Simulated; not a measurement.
All-electron atom: the fermium ion Fm60+ in [Kr] 4d4. All-electron calculation, scalar-relativistic Kohn-Sham, BLYP, spin-polarised, spherical densities, finite nucleus; open shells are filled with parallel spins first (spin-orbit coupling, left out, can overturn this in heavy ions); Fermi nuclear charge, rms radius 5.89 fm (estimated from 0.836 A^(1/3) + 0.57 fm). Program: a radial shooting solver on a logarithmic mesh with Libxc functionals.

Radial electron density D(r) = 4 pi r^2 rho(r):

r (bohr)   D(r) (e/bohr)  spin D(r)
0.0008291          27.71  -0.000556
0.001063           37.22  -0.000738
0.001373           49.71  -0.000970
0.001759           64.57   -0.00123
0.002254           81.97   -0.00152
0.002911           101.7   -0.00182
0.003731           120.8   -0.00204
0.004819           137.4   -0.00211
0.006176           147.2   -0.00181
0.007914           148.3  -0.000498
0.01022            140.7    0.00433
0.0131             131.4     0.0205
0.01692            131.2     0.0760
0.02169            149.3      0.240
0.02779            180.1      0.680
0.0359             200.1       1.75
0.046              186.8       3.72
0.05942            157.1       6.49
0.07614            157.4       8.17
0.09758            182.0       6.14
0.126              163.2       1.03
0.1615             99.49       1.44
0.2086             69.25       12.2
0.2674             67.51       19.4
0.3426             38.97       12.7
0.4426             8.928       3.31
0.5672            0.7504      0.324
0.7326           0.01602    0.00824

D(r) has 4 maxima, at r = 0.00719, 0.0371, 0.104, 0.241 bohr, and minima at 0.0150, 0.0670, 0.215 bohr, inside which lie 1.81, 10.72, 29.67 electrons.

The calculation behind this took 0.28 s of wall time on one thread (processor not recorded).
